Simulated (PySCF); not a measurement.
Members of one series of related molecules.

All values: PBE0/pcSseg-1 (PySCF) at GFN2-xTB geometries, gas phase, one conformer each.

(1) Rank by the lowest IAO charge on any atom, highest value first.
A. `[Si@@H]1(C[SiH3])[C@H]([C@@H]([SiH2]1)CC)F`
B. `CC[C@@H]1[SiH2][Si@H](S[SiH3])[C@@H]1F`
C. `CC[C@@H]1[SiH2][Si@@H](N[SiH3])[C@@H]1F`
D. `CC[C@@H]1[SiH2][Si@@H](CCl)[C@H]1F`

(2) Rank by the highest IAO charge on any atom, highest value first.
A. `CC[C@@H]1[SiH2][Si@@H](Cl)[C@@H]1F`
B. `CC[C@@H]1[SiH2][Si@H](S[SiH3])[C@@H]1F`
C. `CC[C@@H]1[SiH2][Si@@H](N[SiH3])[C@@H]1F`
D. `CC[C@@H]1[SiH2][SiH2][C@H]1F`
E. `C=C[Si@@H]1[SiH2][C@@H](CC)[C@H]1F`

(3) Rank by LUMO energy, highest first.
A. `CC[C@@H]1[SiH2][Si@@H](N[SiH3])[C@@H]1F`
B. `CC[C@@H]1[SiH2][Si@@H](CCl)[C@H]1F`
C. `CC[C@@H]1[SiH2][Si@@H](Cl)[C@@H]1F`
D. `CC[C@@H]1[SiH2][SiH2][C@H]1F`

## Answers

(1) B (-0.418 e), D (-0.507 e), A (-0.811 e), C (-0.924 e).

(2) C (+0.758 e), A (+0.624 e), E (+0.594 e), B (+0.567 e), D (+0.421 e).

(3) D (-0.31 eV), A (-0.61 eV), B (-0.79 eV), C (-1.03 eV).

All values together:

| SMILES | change | formula | μ (D) | HOMO (eV) | LUMO (eV) | lowest IAO charge (e) | highest IAO charge (e) | lowest Hirshfeld charge (e) | highest Hirshfeld charge (e) |
| --- | --- | --- | --- | --- | --- | --- | --- | --- | --- |
| CC[C@@H]1[SiH2][SiH2][C@H]1F | parent | C4H11FSi2 | 1.71 | -7.65 | -0.31 | -0.414 (C) | +0.421 (Si) | -0.133 (F) | +0.240 (Si) |
| C=C[Si@@H]1[SiH2][C@@H](CC)[C@H]1F | H on Si replaced by vinyl | C6H13FSi2 | 2.00 | -7.32 | -0.76 | -0.418 (C) | +0.594 (Si) | -0.139 (C) | +0.261 (Si) |
| CC[C@@H]1[SiH2][Si@H](S[SiH3])[C@@H]1F | H on Si replaced by SSiH3 | C4H13FSSi3 | 2.25 | -6.99 | -0.88 | -0.418 (C) | +0.567 (Si) | -0.185 (S) | +0.291 (Si) |
| C#C[Si@@H]1[SiH2][C@H](CC)[C@H]1F | H on Si replaced by ethynyl | C6H11FSi2 | 1.90 | -7.47 | -0.67 | -0.414 (C) | +0.599 (Si) | -0.161 (C) | +0.282 (Si) |
| CC[C@@H]1[SiH2][Si@@H](N[SiH3])[C@@H]1F | H on Si replaced by NHSiH3 | C4H14FNSi3 | 2.20 | -6.89 | -0.61 | -0.924 (N) | +0.758 (Si) | -0.330 (N) | +0.357 (Si) |
| CC[C@@H]1[SiH2][Si@H](C[SiH3])[C@H]1F | H on Si replaced by CH2SiH3 | C5H15FSi3 | 1.66 | -7.49 | -0.40 | -0.811 (C) | +0.602 (Si) | -0.245 (C) | +0.314 (Si) |
| CC[C@@H]1[SiH2][Si@@H](CCl)[C@H]1F | H on Si replaced by CH2Cl | C5H12ClFSi2 | 2.23 | -7.55 | -0.79 | -0.507 (C) | +0.588 (Si) | -0.125 (C/F) | +0.256 (Si) |
| CC[C@@H]1[SiH2][Si@@H](Cl)[C@@H]1F | H on Si replaced by Cl | C4H10ClFSi2 | 1.89 | -7.61 | -1.03 | -0.413 (C) | +0.624 (Si) | -0.126 (Cl) | +0.265 (Si) |

Conformers: `[CH3:1][CH2:2][C@@H:3]1[SiH2:4][SiH2:5][C@H:6]1[F:7]` with C1–C2–C3–Si4 -66°, C2–C3–Si4–Si5 -139°, C3–Si4–Si5–C6 12°, Si4–Si5–C6–F7 -136°, C2–C3–C6–Si5 145°; `[CH2:1]=[CH:2][Si@@H:3]1[SiH2:4][C@@H:5]([CH2:6][CH3:7])[C@H:8]1[F:9]` with C1–C2–Si3–Si4 -130°, Si4–C5–C6–C7 -178°, C2–Si3–Si4–C5 -94°, Si3–Si4–C5–C6 -143°, Si4–C5–C8–F9 -92°, C2–Si3–C8–C5 97°; `[CH3:1][CH2:2][C@@H:3]1[SiH2:4][Si@H:5]([S:6][SiH3:7])[C@@H:8]1[F:9]` with C1–C2–C3–Si4 180°, Si4–Si5–S6–Si7 -55°, C2–C3–Si4–Si5 -142°, C3–Si4–Si5–S6 126°, Si4–Si5–C8–F9 99°, C2–C3–C8–Si5 147°; `[CH:1]#[C:2][Si@@H:3]1[SiH2:4][C@H:5]([CH2:6][CH3:7])[C@H:8]1[F:9]` with Si4–C5–C6–C7 66°, C2–Si3–Si4–C5 -114°, Si3–Si4–C5–C6 135°, Si4–C5–C8–F9 -136°, C2–Si3–C8–C5 128°; `[CH3:1][CH2:2][C@@H:3]1[SiH2:4][Si@@H:5]([NH:6][SiH3:7])[C@@H:8]1[F:9]` with C1–C2–C3–Si4 -64°, Si4–Si5–N6–Si7 -163°, C2–C3–Si4–Si5 -141°, C3–Si4–Si5–N6 -98°, Si4–Si5–C8–F9 99°, C2–C3–C8–Si5 147°; `[CH3:1][CH2:2][C@@H:3]1[SiH2:4][Si@H:5]([CH2:6][SiH3:7])[C@H:8]1[F:9]` with C1–C2–C3–Si4 -66°, Si4–Si5–C6–Si7 -47°, C2–C3–Si4–Si5 -136°, C3–Si4–Si5–C6 120°, Si4–Si5–C8–F9 -132°, C2–C3–C8–Si5 141°; `[CH3:1][CH2:2][C@@H:3]1[SiH2:4][Si@@H:5]([CH2:6][Cl:7])[C@H:8]1[F:9]` with C1–C2–C3–Si4 -71°, Si4–Si5–C6–Cl7 -85°, C2–C3–Si4–Si5 -111°, C3–Si4–Si5–C6 -113°, Si4–Si5–C8–F9 -108°, C2–C3–C8–Si5 112°; `[CH3:1][CH2:2][C@@H:3]1[SiH2:4][Si@@H:5]([Cl:6])[C@@H:7]1[F:8]` with C1–C2–C3–Si4 -69°.

Question: Give the shifts from the parent, `CC[C@@H]1[SiH2][SiH2][C@H]1F`.

Answer: 
| SMILES | change in μ (D) | change in HOMO (eV) | change in LUMO (eV) |
| --- | --- | --- | --- |
| C=C[Si@@H]1[SiH2][C@@H](CC)[C@H]1F | +0.29 | +0.33 | -0.45 |
| CC[C@@H]1[SiH2][Si@H](S[SiH3])[C@@H]1F | +0.54 | +0.66 | -0.57 |
| C#C[Si@@H]1[SiH2][C@H](CC)[C@H]1F | +0.19 | +0.18 | -0.36 |
| CC[C@@H]1[SiH2][Si@@H](N[SiH3])[C@@H]1F | +0.49 | +0.76 | -0.30 |
| CC[C@@H]1[SiH2][Si@H](C[SiH3])[C@H]1F | -0.05 | +0.16 | -0.09 |
| CC[C@@H]1[SiH2][Si@@H](CCl)[C@H]1F | +0.52 | +0.10 | -0.48 |
| CC[C@@H]1[SiH2][Si@@H](Cl)[C@@H]1F | +0.18 | +0.04 | -0.72 |

Time and hardware: 8 timed runs behind this (PBE0/pcSseg-1 NMR shielding; inputs of 18 to 24 atoms) needed 54 s to 2.4 min of wall time each (median 1.8 min), on one thread of Arm Neoverse N1. The hosts were shared with other jobs.
